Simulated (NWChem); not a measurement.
```tsv
	SMILES	formula	geometry optimised at
A	[SiH3][O][SnH3]	SnSiH6O	PBE0/def2-SVP
B	F[C](F)(F)[InH2]	CH2F3In	PBE0/def2-SVP
C	[Cd]([SeH])[SeH]	CdH2Se2	PBE0/def2-SVP
D	O[Te][GeH3]	GeH4TeO	PBE0/def2-SVP
```

Problem. Rank by dipole moment, lowest first, as NWChem gives it at Hartree-Fock/STO-3G, non-relativistic. Flexible species stand in one conformer each, which need not be the lowest.

Solution. C (1.23 D), A (1.61 D), D (2.15 D), B (2.54 D)
